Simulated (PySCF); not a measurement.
A side-by-side comparison of computed properties.

First species: C8H10OS.
InChI=1S/C8H10OS/c1-9-7-4-3-5-8(6-7)10-2/h3-6H,1-2H3

Second species: C6H16OSi2.
SMILES: `CC[SiH2][C@@H]1CO[C@@H]([SiH3])C1`

Levels: PBE0/pcSseg-1 for HOMO energy, LUMO energy and HOMO–LUMO gap. Geometries: GFN2-xTB. Each species is one conformer at its optimised geometry, gas phase, non-relativistic unless stated; the electronic structure was computed with PySCF and density fitting.

The conformers computed, where there is a choice (atom-mapped SMILES and torsion angles):
- `[CH3:1][O:2][c:3]1[cH:4][cH:5][cH:6][c:7]([S:8][CH3:9])[cH:10]1`: C1–O2–C3–C4 179°, C6–C7–S8–C9 6°

The conformers of `CC[SiH2][C@@H]1CO[C@@H]([SiH3])C1` aren't listed.

| property | column X | column Y |
| --- | --- | --- |
| HOMO energy | -5.99 eV | -6.84 eV |
| LUMO energy | -0.17 eV | 0.68 eV |
| HOMO–LUMO gap | 5.82 eV | 7.52 eV |

Task: Which column belongs to which species?

Result: Column X is the first species and column Y the second. The first has 20 atoms and 82 electrons, the second 25 and 88.

Task: How does each property change from the first species to the second?

Result: HOMO energy -0.85 eV; LUMO energy +0.85 eV; HOMO–LUMO gap +1.70 eV.

Timing: of two timed runs behind this (PBE0/pcSseg-1 NMR shielding; inputs of 20 to 25 atoms), the shorter needed 48 s of wall time and the longer 3.1 min, on one thread of Arm Neoverse V1 or Intel Xeon at 2.5 GHz. The hosts were shared, so the times are rough.
